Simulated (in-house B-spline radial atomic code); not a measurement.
Inner levels of nobelium as electrons are removed. A shift is the extra binding of the orbital against the neutral atom ([Rn] 5f14 7s2). The density at the nucleus is averaged over the nuclear charge. Computed with a radial B-spline atomic code at the basis-set limit: Dirac-Hartree-Fock, jj configuration that fills j = l - 1/2 first, finite nuclei.

A number in brackets counts the electrons of a j subshell.

| ion | configuration | shift of 2p1/2 (eV) | shift of 3p1/2 (eV) | shift of 3p3/2 (eV) | radius of 2p1/2 (bohr) | radius of 3p1/2 (bohr) | radius of 3p3/2 (bohr) | Σ<r²> (bohr²) | change of density at nucleus (bohr⁻³) |
| --- | --- | --- | --- | --- | --- | --- | --- | --- | --- |
| No | [Rn] 5f14 7s2 | 0 | 0 | 0 | 0.038105 | 0.11694 | 0.13768 | 88.637 | - |
| No+ | [Rn] 5f14 7s1 | ? | ? | ? | ? | ? | ? | ? | ? |
| No2+ | [Rn] 5f14 | 14.674 | 14.635 | 14.637 | 0.038105 | 0.11694 | 0.13768 | 50.673 | -453.5 |
| No3+ | [Rn] 5f5/2(6) 5f7/2(7) | 31.748 | 32.115 | 32.054 | 0.038105 | 0.11694 | 0.13768 | 46.689 | -203.1 |
| No4+ | [Rn] 5f5/2(6) 5f7/2(6) | 50.597 | 51.434 | 51.298 | 0.038106 | 0.11694 | 0.13768 | 43.415 | 99.4 |
| No5+ | [Rn] 5f5/2(6) 5f7/2(5) | 70.993 | 72.356 | 72.134 | 0.038106 | 0.11694 | 0.13768 | 40.61 | 445.6 |
| No6+ | [Rn] 5f5/2(6) 5f7/2(4) | 92.795 | 94.732 | 94.41 | 0.038106 | 0.11694 | 0.13768 | 38.146 | 830.4 |
| No7+ | [Rn] 5f5/2(6) 5f7/2(3) | 115.9 | 118.46 | 118.02 | 0.038107 | 0.11694 | 0.13768 | 35.945 | 1250.6 |
| No8+ | [Rn] 5f5/2(6) 5f7/2(2) | ? | ? | ? | ? | ? | ? | ? | ? |
| No9+ | [Rn] 5f5/2(6) 5f7/2(1) | 165.75 | 169.67 | 168.96 | 0.038107 | 0.11694 | 0.13768 | 32.136 | 2187.4 |
| No10+ | [Rn] 5f5/2(6) | 192.39 | 197.04 | 196.18 | 0.038108 | 0.11695 | 0.13768 | 30.463 | 2701.7 |
| No11+ | [Rn] 5f5/2(5) | 220.6 | 225.81 | 225.09 | 0.038108 | 0.11694 | 0.13767 | 28.931 | 3268.5 |
| No12+ | [Rn] 5f5/2(4) | 249.88 | 255.66 | 255.09 | 0.038109 | 0.11694 | 0.13767 | 27.504 | 3864.2 |
| No13+ | [Xe] 4f14 5d10 5f5/2(6) 5f7/2(1) 6s2 6p1/2(2) | 251.05 | 253.28 | 251.99 | 0.038106 | 0.11694 | 0.13768 | 23.212 | 3679.7 |
| No14+ | [Xe] 4f14 5d10 5f5/2(6) 5f7/2(1) 6s2 6p1/2(1) | 275.61 | 277.16 | 275.98 | 0.038106 | 0.11694 | 0.13767 | 21.538 | 3313.9 |
| No15+ | [Xe] 4f14 5d10 5f5/2(6) 5f7/2(1) 6s2 | 300.78 | 301.6 | 300.54 | 0.038106 | 0.11694 | 0.13767 | 19.933 | 2918.7 |
| No16+ | [Xe] 4f14 5d10 5f5/2(6) 6s2 | ? | ? | ? | ? | ? | ? | ? | ? |
| No17+ | [Xe] 4f14 5d10 5f5/2(5) 6s2 | 364.35 | 366.16 | 365.01 | 0.038107 | 0.11694 | 0.13766 | 17.85 | 4092.8 |
| No18+ | [Xe] 4f14 5d10 5f5/2(4) 6s2 | 397.87 | 400.07 | 399.05 | 0.038107 | 0.11694 | 0.13766 | 16.903 | 4736 |
| No19+ | [Xe] 4f14 5d10 5f5/2(3) 6s2 | 432.35 | 434.95 | 434.07 | 0.038107 | 0.11693 | 0.13765 | 16.005 | 5406.4 |

Q: Fill in the row of No+.

A: shift of 2p1/2 (eV): 6.7092; shift of 3p1/2 (eV): 6.6966; shift of 3p3/2 (eV): 6.6977; radius of 2p1/2 (bohr): 0.038105; radius of 3p1/2 (bohr): 0.11694; radius of 3p3/2 (bohr): 0.13768; Σ<r²> (bohr²): 65.727; change of density at nucleus (bohr⁻³): -157.7.

Q: Fill in the row of No8+.

A: shift of 2p1/2 (eV): 140.24; shift of 3p1/2 (eV): 143.46; shift of 3p3/2 (eV): 142.89; radius of 2p1/2 (bohr): 0.038107; radius of 3p1/2 (bohr): 0.11694; radius of 3p3/2 (bohr): 0.13768; Σ<r²> (bohr²): 33.955; change of density at nucleus (bohr⁻³): 1703.4.

Q: Fill in the row of No16+.

A: shift of 2p1/2 (eV): 331.82; shift of 3p1/2 (eV): 333.24; shift of 3p3/2 (eV): 331.97; radius of 2p1/2 (bohr): 0.038106; radius of 3p1/2 (bohr): 0.11694; radius of 3p3/2 (bohr): 0.13767; Σ<r²> (bohr²): 18.851; change of density at nucleus (bohr⁻³): 3477.1.

Timing: 20 timed runs behind this needed 0.98 to 2.5 s of wall time each (median 1.6 s), on one thread (processor not recorded).
